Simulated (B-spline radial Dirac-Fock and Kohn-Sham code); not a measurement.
**Auger decay of the 2s hole in Rn⁷⁺**

System: radon as Rn⁷⁺, [Xe] 4f14 5d10 6s1.

Calculated with a radial B-spline solver, using independent-particle rates on relativistic LDA orbitals of the hole state (multipoles up to L = 3, Coulomb Auger matrix elements, transition energies from Dirac-Fock). Kinetic energies are configuration averages from the vacuum level; the two-hole energies are estimated from single-hole states.

| transition | kinetic energy (eV) | width (meV) | share (%) |
| --- | --- | --- | --- |
| L1-L3M4 | 201.3 | 3440 | 25.9 |
| L1-L3M5 | 338.7 | 4330 | 32.5 |
| L1-L2N6 | 354.0 | 202 | 1.5 |
| L1-L2N7 | 361.4 | 269 | 2.0 |
| L1-L3N1 | 2193.9 | 252 | 1.9 |
| L1-L3N2 | 2335.8 | 103 | 0.8 |
| L1-L3N3 | 2498.7 | 133 | 1.0 |
| L1-L3N4 | 2729.8 | 467 | 3.5 |
| L1-L3N5 | 2761.5 | 562 | 4.2 |
| L1-L3N6 | 3072.6 | 350 | 2.6 |
| L1-L3N7 | 3080.0 | 428 | 3.2 |
| L1-M1M2 | 9239.8 | 150 | 1.1 |
| L1-M1M3 | 9865.8 | 232 | 1.7 |
| L1-M1M4 | 10372.0 | 176 | 1.3 |
| L1-M1M5 | 10501.5 | 219 | 1.6 |
| L1-M4M5 | 11959.2 | 306 | 2.3 |

Coster-Kronig rates are the weakest part of this model and often come out 1.5 to 2.5 times too large. The listed channels hold 87 % of the non-radiative rate. Summed by principal shells, of 13.3 eV in all: LLM 58.4 %, LLN 22.1 %, LMM 10.4 %, LMN 4.3 %, LLO 3.5 %, LMO 0.7 %.
